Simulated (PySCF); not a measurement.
Computed with r2SCAN-D4/def2-TZVP (PySCF 2.14.0). Isolated molecules, 0 K electronic values unless said otherwise. One relaxed conformer stands for a flexible species; it need not be the lowest. 

Reference species (SMILES): `N=B/C=N\[H]` (neutral, multiplicity 1).

```json
{
 "LUMO": "-2.57 eV",
 "HOMO": "-6.77 eV",
 "S1 oscillator strength": "0.001"
}
```

Changed species: `[H]/N=C\N=B`.

Problem. Predict the effect on the LUMO, HOMO and S1 oscillator strength.

Solution. the LUMO rises by 0.71 eV, to -1.86 eV; the HOMO falls by 0.04 eV, to -6.81 eV; the S1 oscillator strength is nearly the same.
